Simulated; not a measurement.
The fermium ion Fm51+, configuration [Kr] 4d10 4f3. Calculated with a radial shooting solver on a logarithmic mesh with Libxc functionals: non-relativistic Kohn-Sham, LDA (Slater exchange, Perdew-Wang correlation), spin-unpolarised, spherical densities, point nucleus; relativity is left out, which matters for an element this heavy.

Normalised radial functions P(r) = r R(r), r in bohr:

r	4p
0.001029	0.0056
0.00116	0.0071
0.001308	0.0090
0.001475	0.0113
0.001663	0.0143
0.001875	0.0179
0.002114	0.0225
0.002384	0.0283
0.002688	0.0354
0.00303	0.0442
0.003417	0.0551
0.003852	0.0685
0.004343	0.0849
0.004897	0.1049
0.005521	0.1292
0.006225	0.1584
0.007019	0.1933
0.007914	0.2346
0.008923	0.2829
0.01006	0.3387
0.01134	0.4023
0.01279	0.4734
0.01442	0.5509
0.01626	0.6332
0.01833	0.7170
0.02067	0.7979
0.0233	0.8695
0.02628	0.9237
0.02963	0.9506
0.0334	0.9390
0.03766	0.8775
0.04246	0.7557
0.04788	0.5669
0.05398	0.3102
0.06086	-0.0059
0.06862	-0.3611
0.07737	-0.7220
0.08724	-1.0427
0.09836	-1.2691
0.1109	-1.3473
0.125	-1.2344
0.141	-0.9123
0.159	-0.3985
0.1792	0.2486
0.2021	0.9348
0.2278	1.5477
0.2569	1.9824
0.2896	2.1704
0.3266	2.0990
0.3682	1.8146
0.4151	1.4052
0.4681	0.9713
0.5278	0.5949
0.595	0.3195
0.6709	0.1485
0.7564	0.0589
0.8529	0.0195
0.9616	0.0053

4p: eigenvalue -3390.5 eV, 2 radial nodes at r = 0.0607, 0.171 bohr, <r> = 0.303 bohr, 90 % of the charge inside 0.432 bohr.

The calculation behind this took 0.09 s (wall time) on one thread (processor not recorded).
